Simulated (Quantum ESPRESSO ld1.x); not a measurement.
Species: No LIII. Configuration: [Kr] 4d10 4f3 5f1 (not the ground configuration). Method: scalar-relativistic Kohn-Sham, LDA (Slater exchange, Perdew-Zunger correlation), spin-unpolarised, spherical densities, point nucleus; computed with ld1.x of Quantum ESPRESSO 7.5.

Normalised radial functions P(r) = r R(r), r in bohr:

```
   r/bohr * 3s, o 4s (the largest magnitude, 3.14, reaches the edge; | marks zero, & curves that meet)
 0.000821                             |  o  *
 0.001061                             |   o  *
  0.00137                             |   o   *
  0.00177                             |    o   *
 0.002286                             |    o    *
 0.002953                             |     o   *
 0.003845                             |     o    *
 0.004967                             |     o   *
 0.006416                             |    o   *
 0.008288                             |   o  *
  0.01071                             | o*
  0.01383                           *o|
  0.01786                      *  o   |
  0.02308                *     o      |
  0.02981             *      o        |
   0.0385              *       o      |
  0.04974                      *    o |
  0.06425                             |    o*
    0.083                             |           o      *
   0.1072                             |          o               *
   0.1385                             |  o                     *
   0.1789                  o          |                *
   0.2329         o                   |      *
   0.3009           o                 | *
   0.3887                   o         *
   0.5021                          o  *
   0.6486                            o*
   0.8378                             &
    1.082                             &
    1.398                             &
```

3s: eigenvalue -10143.7 eV, 2 radial nodes at r = 0.0128, 0.0576 bohr, <r> = 0.125 bohr, 90 % of the charge inside 0.184 bohr. 4s: eigenvalue -4351.4 eV, 3 radial nodes at r = 0.0126, 0.0541, 0.146 bohr, <r> = 0.258 bohr, 90 % of the charge inside 0.367 bohr.

Time and hardware: the run behind this took 1.6 s of wall time on one thread (processor not recorded).
